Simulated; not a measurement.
`C=CN[SiH2]C` + `BN[SiH2]C` → `BN(C)[SiH2]C` + `C=CN[SiH3]`  (substitution at a C–Si bond)

Gas-phase electronic energies from the program, PBE0-D4/def2-TZVP geometries. CBS: MP2 limit from def2 TZ/QZ plus the TZ coupled-cluster correction, frozen cores. This one scheme is used for every species. Functionals use def2-TZVPP. B3LYP here is the variant with VWN-RPA as its local correlation; programs differ in this. One conformer a species, not always the lowest.

```json
{"level": "PBE-D4", "ΔE (kJ/mol)": "78.3", "difference from CCSD(T)/CBS": "-2.0"}
{"level": "r2SCAN-D4", "ΔE (kJ/mol)": "84.1", "difference from CCSD(T)/CBS": "3.8"}
{"level": "ωB97X-V", "ΔE (kJ/mol)": "78.3", "difference from CCSD(T)/CBS": "-2.0"}
{"level": "ωB97M-V", "ΔE (kJ/mol)": "82.1", "difference from CCSD(T)/CBS": "1.8"}
{"level": "PBE", "ΔE (kJ/mol)": "80.9", "difference from CCSD(T)/CBS": "0.6"}
{"level": "r2SCAN", "ΔE (kJ/mol)": "84.8", "difference from CCSD(T)/CBS": "4.5"}
{"level": "PBE0", "ΔE (kJ/mol)": "82.9", "difference from CCSD(T)/CBS": "2.6"}
{"level": "B3LYP", "ΔE (kJ/mol)": "81.8", "difference from CCSD(T)/CBS": "1.5"}
{"level": "HF/def2-TZVPP", "ΔE (kJ/mol)": "81.8", "difference from CCSD(T)/CBS": "1.5"}
{"level": "MP2/def2-TZVPP", "ΔE (kJ/mol)": "80.3", "difference from CCSD(T)/CBS": "0.0"}
{"level": "SCS-MP2/def2-TZVPP", "ΔE (kJ/mol)": "76.9", "difference from CCSD(T)/CBS": "-3.4"}
{"level": "CCSD(T)/def2-TZVPP", "ΔE (kJ/mol)": "77.7", "difference from CCSD(T)/CBS": "-2.6"}
{"level": "MP2/def2-QZVPP", "ΔE (kJ/mol)": "81.8", "difference from CCSD(T)/CBS": "1.5"}
{"level": "HF/CBS(def2)", "ΔE (kJ/mol)": "81.7", "difference from CCSD(T)/CBS": "1.4"}
{"level": "MP2/CBS(def2)", "ΔE (kJ/mol)": "83.0", "difference from CCSD(T)/CBS": "2.7"}
{"level": "CCSD/CBS(def2)", "ΔE (kJ/mol)": "81.5", "difference from CCSD(T)/CBS": "1.2"}
{"level": "CCSD(T)/CBS", "ΔE (kJ/mol)": "80.3", "difference from CCSD(T)/CBS": "0"}
```

Largest T1 diagnostic among the species: 0.012.

The D4 term adds −4.1 kJ/mol with B3LYP and −2.2 kJ/mol with PBE0; it sums over pairs of atoms, weighted by their polarisabilities, and B3LYP, whose exchange is more repulsive, gets the larger term.

CCSD(T)/CBS has its own doubt, a few kJ/mol and more with outer-core shells, so smaller differences from it don't rank the levels.

Wall-clock times of runs on species here (11 to 15 atoms): PBE-D4/def2-TZVPP single point (4 runs), 2.7 to 4.6 s each on 2 to 4 threads, plus one NVIDIA H100 GPU for one of the runs; CCSD(T)/def2-TZVPP single point (4 runs), 3.6 s to 13 min each on 2 to 4 threads, plus one NVIDIA H100 GPU for 3 of the runs; MP2/def2-QZVPP single point (2 runs), 4.5 to 32 s each on 2 to 4 threads, plus one NVIDIA H100 GPU for one of the runs; PBE0-D4/def2-TZVP vibrational analysis (3 runs), 86 s to 3.8 min each on 2 to 4 threads, plus one NVIDIA H100 GPU for one of the runs. They ran on AMD EPYC 7R13 or Arm Neoverse V2 (where recorded). Some hosts and some GPUs were shared, so the times are rough. The program was a development build.
